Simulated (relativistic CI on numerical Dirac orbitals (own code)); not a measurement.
## Rn48+: computed level list

Calculated at this level of theory: Dirac-Coulomb-Breit CI, separate exchange-only KLI orbitals for each configuration, a model potential for QED, unscaled Slater integrals (own radial code, finite nucleus).

CI space (outside the closed core [Ar] 3d10): 4s2 4p6 4d2, 4s2 4p6 4d 4f, 4s2 4p5 4d3, 4s2 4p5 4d2 4f, 4s 4p6 4d3, 4s 4p6 4d2 4f, 4s2 4p6 4d 5s, 4s2 4p6 4f 5s, 4s2 4p6 4d 5p, 4s2 4p6 4f2, 4s2 4p5 4f3, 4s 4p6 4f3, 4s2 4p6 4f 5p, 4s2 4p5 4f2 5p, 4s 4p6 4f2 5p. Double excitations out of closed p, d and f shells are left out; levels of such configurations are missing from the list, as are those of other unlisted configurations, and high levels can miss mixing partners.

The lowest level is 4s2 4p6 4d2 3F_2, with 72 % of that term; Hund's rules for 4s2 4p6 4d2 give 3F with J = 2, in agreement.

| No. | Configuration | Term | J | E (eV) | % | Next component (%) | Landé g | Lifetime (s) |
| --- | --- | --- | --- | --- | --- | --- | --- | --- |
| 1 | 4s2 4p6 4d2 | 3F | 2 | 0.000 | 72 | 24 1D | 0.768 |  |
| 2 | 4s2 4p6 4d2 | 3P | 0 | 11.324 | 69 | 30 1S |  | 1.34e-01 |
| 3 | 4s2 4p6 4d2 | 3F | 3 | 40.296 | 99 | 1 4s2 4p5 4d2 4f 3F | 1.077 | 1.58e-06 |
| 4 | 4s2 4p6 4d2 | 3P | 2 | 45.276 | 50 | 28 1D | 1.172 | 3.27e-06 |
| 5 | 4s2 4p6 4d2 | 3P | 1 | 47.112 | 99 | 1 4s2 4p5 4d2 4f 3P | 1.495 | 2.93e-06 |
| 6 | 4s2 4p6 4d2 | 1G | 4 | 47.239 | 71 | 28 3F | 1.065 | 7.23e-04 |
| 7 | 4s2 4p6 4d2 | 3F | 4 | 84.680 | 71 | 28 1G | 1.173 | 1.18e-06 |
| 8 | 4s2 4p6 4d2 | 1D | 2 | 88.603 | 47 | 46 3P | 1.207 | 1.12e-06 |
| 9 | 4s2 4p6 4d2 | 1S | 0 | 101.162 | 69 | 30 3P |  | 7.37e-07 |
| 10 | 4s2 4p5 4d3 | 3D° | 2 | 203.692 | 27 | 20 5F° | 1.099 | 1.07e-10 |
| 11 | 4s2 4p5 4d3 | 5D° | 1 | 206.470 | 28 | 21 3P° | 1.008 | 7.71e-11 |
| 12 | 4s2 4p5 4d3 | 5D° | 0 | 208.370 | 50 | 44 3P° |  | 2.61e-09 |
| 13 | 4s2 4p5 4d3 | 3F° | 3 | 210.029 | 25 | 17 3G° | 1.064 | 2.51e-10 |
| 14 | 4s2 4p5 4d3 | 5F° | 3 | 238.563 | 37 | 25 5D° | 1.285 | 1.53e-10 |
| 15 | 4s2 4p5 4d3 | 5S° | 2 | 241.679 | 30 | 22 3P° | 1.570 | 9.73e-11 |
| 16 | 4s2 4p5 4d3 | 5G° | 4 | 242.082 | 32 | 24 5F° | 1.198 | 2.41e-10 |
| 17 | 4s2 4p5 4d3 | 3F° | 2 | 244.648 | 38 | 37 5D° | 1.065 | 7.25e-11 |
| 18 | 4s2 4p5 4d3 | 5D° | 1 | 245.536 | 40 | 35 3D° | 0.975 | 7.00e-11 |
| 19 | 4s2 4p5 4d3 | 3G° | 5 | 246.726 | 31 | 31 3H° | 1.152 | 1.11e-10 |
| 20 | 4s2 4p5 4d3 | 3G° | 3 | 247.184 | 44 | 25 3F° | 1.017 | 9.49e-11 |
| 21 | 4s2 4p5 4d3 | 3P° | 0 | 247.186 | 40 | 37 5D° |  | 1.18e-10 |
| 22 | 4s2 4p5 4d3 | 3F° | 4 | 247.397 | 30 | 18 3H° | 1.098 | 1.41e-10 |
| 23 | 4s2 4p5 4d3 | 3H° | 6 | 247.829 | 44 | 25 3I° | 1.116 | 9.04e-03 |
| 24 | 4s2 4p5 4d3 | 3G° | 4 | 251.700 | 33 | 21 3F° | 1.097 | 3.14e-10 |
| 25 | 4s2 4p5 4d3 | 3D° | 2 | 252.457 | 32 | 24 1D° | 1.201 | 1.58e-10 |
| 26 | 4s2 4p5 4d3 | 3S° | 1 | 252.579 | 33 | 26 3P° | 1.625 | 5.11e-11 |
| 27 | 4s2 4p5 4d3 | 3G° | 3 | 253.100 | 25 | 21 3F° | 1.154 | 1.09e-10 |
| 28 | 4s2 4p5 4d3 | 3G° | 5 | 257.025 | 32 | 30 1H° | 1.077 | 3.58e-10 |
| 29 | 4s2 4p5 4d3 | 3G° | 3 | 260.147 | 48 | 22 4s2 4p6 4d 4f 3G° | 0.837 | 3.29e-12 |
| 30 | 4s2 4p5 4d3 | 3F° | 4 | 260.940 | 35 | 25 5D° | 1.211 | 1.14e-09 |

Energies count from the lowest computed level; ° marks odd parity; lifetimes are radiative, by E1, M1, E2, M2, E3 decay to levels of this space only.

The mean weight of the leading LS term, summed over parents, in these 30 levels is 46 %, and that of the leading jj configuration (from the same eigenvectors) 96 %, so jj coupling describes them better and the LS labels are nominal.

At this charge energies of transitions that change n are usually good to better than 1 %, and those within a shell (Δn = 0) to a few per cent.

LS names give the leading component of a level, which can be under half, so a name can repeat, a term be missing and a line seem to break the LS rules.

Cost: the calculation behind this took 2 s on one thread of Intel Xeon Platinum 8259CL (Skylake/Cascade Lake). The host was shared, so the time is rough.
